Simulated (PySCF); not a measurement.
Li, charge -1, singlet (in this run its highest filled SCF level lies above zero, so its values depend strongly on the basis, on diffuse functions most of all); PySCF with PBE/cc-pVTZ.

This input is right and runs as meant.

The PySCF input:
```python
from pyscf import gto, scf, dft

mol = gto.M(
    atom='''
Li    0.00000000    0.00000000    0.00000000
''',
    basis='cc-pvtz',
    charge=-1,
    verbose=3,
)

mf = dft.RKS(mol)
mf.xc = 'pbe'
mf.kernel()
```

It converges to -7.47351 Eh.

Edit:
```diff
     charge=-1,
+    spin=1,
 )
```

What happens when this is run?

spin was given the multiplicity 2S+1, but PySCF reads 2S. The run stops with an error: `RuntimeError: Electron number 4 and spin 1 are not consistent`.

Edit:
```diff
 mf = dft.RKS(mol)
-mf.xc = 'pbe'
+mf.func = 'pbe'
 mf.kernel()
```

What does the program do after this edit?

The functional was set on a name that is no attribute, so the default LDA ran. The run ends without an error, but with the wrong result: -7.35763 Eh against -7.47351 Eh for the correct input (72.7 kcal/mol). Signs: functional in use LDA,VWN in place of pbe.

Edit:
```diff
     basis='cc-pvtz',
-    charge=-1,
+    charge=0,
 )
```

What does the program do after this edit?

The charge was typed as 0. The run stops with an error: `RuntimeError: Electron number 3 and spin 0 are not consistent`.

Edit:
```diff
     basis='cc-pvtz',
-    charge=-1,
 )
```

Predict the outcome of the edited job.

The charge was left out. The run stops with an error: `RuntimeError: Electron number 3 and spin 0 are not consistent`.
